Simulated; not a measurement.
Reactions of `BC(B)C`.

Gas-phase electronic energies from the program, PBE0-D4/def2-TZVP geometries. CCSD(T)/CBS is the MP2 limit (def2-TZVPP, def2-QZVPP) plus CCSD(T) − MP2 in def2-TZVPP, frozen cores. This one scheme is used for every species. DFT in def2-TZVPP. For Mg outer-core shells are correlated without core-valence functions, which leaves a few kJ/mol of doubt a bond. One conformer a species, not always the lowest. Close contacts that the SMILES don't draw, and that count in the energies: Cl···B 2.13 Å in `BC(C)Cl`; H···Al 2.01 Å in `B[CH](B)[AlH2]`.

```csv
reaction,HF/CBS(def2) (kJ/mol),r2SCAN-D4 (kJ/mol),PBE0-D4 (kJ/mol),ωB97M-V (kJ/mol),CCSD(T)/CBS(def2) (kJ/mol)
`BC(B)C` + `[F][Al]1[SiH2][S]1` → `[BH2][Al]1[SiH2][S]1` + `BC(C)F`,271,278,271,283,287
`BC(B)C` + `C[S][Mg][SH]` → `C[S][Mg][S]C` + `BCB`,21,24,24,25,24
`BC(B)C` + `C=C(Cl)CC` → `BC(=C)CC` + `BC(C)Cl`,-2,-8,-9,-7,-9
`BC(B)C` + `NC[SiH2]F` → `B[SiH2]CN` + `BC(C)F`,258,258,250,262,265
`BC(B)C` + HCl → `BC(C)Cl` + BH₃,70,64,66,66,65
`BC(B)C` + `C[SiH2]N(C)[SiH3]` → `BN([SiH3])[SiH2]C` + `BC(C)C`,-149,-145,-143,-146,-149
`BC(B)C` + `CNC(C)=O` → `BNC(C)=O` + `BC(C)C`,-123,-110,-109,-116,-118
`BC(B)C` + `NBOCF` → `CNBOCF` + `BCB`,26,29,30,30,30
`BC(B)C` + `[AlH3]` → `B[CH](B)[AlH2]` + CH₄,-95,-155,-147,-140,-140
```

Largest T1 diagnostic: 0.016, for `[BH2][Al]1[SiH2][S]1`.

Wall-clock times of runs on species here: PBE0-D4/def2-TZVP vibrational analysis (18 runs), 1.5 s to 5.3 min each. They ran on 2 to 4 threads of various AMD EPYC, Arm Neoverse and Intel Xeon processors (where recorded), plus one NVIDIA H100 GPU for 2 of the runs. Some shared hosts and GPUs; development build.
